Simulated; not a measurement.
The cluster Nb3C3. Charge 0, multiplicity 2. Geometry PBE0-D4/def2-SVP.

```xyz
6

Nb   -0.182   -0.580    0.836
Nb    1.655   -2.043   -0.090
Nb    1.347   -0.318   -1.492
C    -0.094    0.776   -0.693
C    -1.656    0.930    1.277
C    -1.070    1.235    0.162
```

In the def2 sets Nb takes a core potential; there is no spin–orbit coupling. At PBE-D4/def2-SVP, PBE-D4/def2-TZVP, r2SCAN-D4/def2-TZVP, B97M-V/def2-TZVP the charge 0 doublet is spin-contaminated (final ⟨S²⟩ up to 1.56, 0.75 for a pure state). Another isomer (doublet) lies 1.42 eV lower at PBE0-D4/def2-TZVP; other spin states weren't run for this one.

Problem. Estimate the α-spin orbital energies around the gap (eV) with LDA (SPW92)/def2-TZVP, PBE-D4/def2-SVP, PBE-D4/def2-TZVP, r2SCAN-D4/def2-TZVP, B97M-V/def2-TZVP.

Solution. 
```json
{"orbital": "HOMO−5", "LDA (SPW92)/def2-TZVP": "-5.95", "PBE-D4/def2-SVP": "-5.77", "PBE-D4/def2-TZVP": "-5.75", "r2SCAN-D4/def2-TZVP": "-5.91", "B97M-V/def2-TZVP": "-5.96"}
{"orbital": "HOMO−4", "LDA (SPW92)/def2-TZVP": "-5.52", "PBE-D4/def2-SVP": "-5.32", "PBE-D4/def2-TZVP": "-5.27", "r2SCAN-D4/def2-TZVP": "-5.43", "B97M-V/def2-TZVP": "-5.28"}
{"orbital": "HOMO−3", "LDA (SPW92)/def2-TZVP": "-5.40", "PBE-D4/def2-SVP": "-5.22", "PBE-D4/def2-TZVP": "-5.19", "r2SCAN-D4/def2-TZVP": "-5.35", "B97M-V/def2-TZVP": "-5.21"}
{"orbital": "HOMO−2", "LDA (SPW92)/def2-TZVP": "-5.00", "PBE-D4/def2-SVP": "-4.84", "PBE-D4/def2-TZVP": "-4.81", "r2SCAN-D4/def2-TZVP": "-4.95", "B97M-V/def2-TZVP": "-4.91"}
{"orbital": "HOMO−1", "LDA (SPW92)/def2-TZVP": "-4.80", "PBE-D4/def2-SVP": "-4.71", "PBE-D4/def2-TZVP": "-4.67", "r2SCAN-D4/def2-TZVP": "-4.88", "B97M-V/def2-TZVP": "-4.69"}
{"orbital": "HOMO", "LDA (SPW92)/def2-TZVP": "-4.58", "PBE-D4/def2-SVP": "-4.43", "PBE-D4/def2-TZVP": "-4.39", "r2SCAN-D4/def2-TZVP": "-4.53", "B97M-V/def2-TZVP": "-4.41"}
{"orbital": "LUMO", "LDA (SPW92)/def2-TZVP": "-3.93", "PBE-D4/def2-SVP": "-3.70", "PBE-D4/def2-TZVP": "-3.66", "r2SCAN-D4/def2-TZVP": "-3.44", "B97M-V/def2-TZVP": "-3.53"}
{"orbital": "LUMO+1", "LDA (SPW92)/def2-TZVP": "-3.24", "PBE-D4/def2-SVP": "-3.00", "PBE-D4/def2-TZVP": "-2.96", "r2SCAN-D4/def2-TZVP": "-2.77", "B97M-V/def2-TZVP": "-2.76"}
{"orbital": "LUMO+2", "LDA (SPW92)/def2-TZVP": "-3.09", "PBE-D4/def2-SVP": "-2.86", "PBE-D4/def2-TZVP": "-2.84", "r2SCAN-D4/def2-TZVP": "-2.62", "B97M-V/def2-TZVP": "-2.73"}
{"orbital": "LUMO+3", "LDA (SPW92)/def2-TZVP": "-3.04", "PBE-D4/def2-SVP": "-2.86", "PBE-D4/def2-TZVP": "-2.83", "r2SCAN-D4/def2-TZVP": "-2.59", "B97M-V/def2-TZVP": "-2.63"}
{"orbital": "LUMO+4", "LDA (SPW92)/def2-TZVP": "-3.03", "PBE-D4/def2-SVP": "-2.75", "PBE-D4/def2-TZVP": "-2.74", "r2SCAN-D4/def2-TZVP": "-2.52", "B97M-V/def2-TZVP": "-2.62"}
{"orbital": "LUMO+5", "LDA (SPW92)/def2-TZVP": "-2.80", "PBE-D4/def2-SVP": "-2.52", "PBE-D4/def2-TZVP": "-2.50", "r2SCAN-D4/def2-TZVP": "-2.20", "B97M-V/def2-TZVP": "-2.46"}
{"orbital": "β HOMO", "LDA (SPW92)/def2-TZVP": "-4.43", "PBE-D4/def2-SVP": "-4.31", "PBE-D4/def2-TZVP": "-4.27", "r2SCAN-D4/def2-TZVP": "-4.47", "B97M-V/def2-TZVP": "-4.29"}
{"orbital": "β LUMO", "LDA (SPW92)/def2-TZVP": "-4.28", "PBE-D4/def2-SVP": "-3.94", "PBE-D4/def2-TZVP": "-3.89", "r2SCAN-D4/def2-TZVP": "-3.52", "B97M-V/def2-TZVP": "-3.58"}
```

Timing: 5 timed runs behind this (inputs of 6 atoms) took 8 to 44 s of wall time each (median 12 s), on 4 threads of Arm Neoverse V2. Of these: PBE-D4/def2-SVP single point, 11 s; PBE-D4/def2-TZVP single point, 12 s; B97M-V/def2-TZVP single point, 36 s; r2SCAN-D4/def2-TZVP single point, 44 s. Launch command: `dft run in.yaml --threads 4 --pin off --events-out ev --progress --plain --max-ram 4787MiB`. This isn't a like-for-like benchmark. The hosts were shared, so the times are rough. The program was a development build.
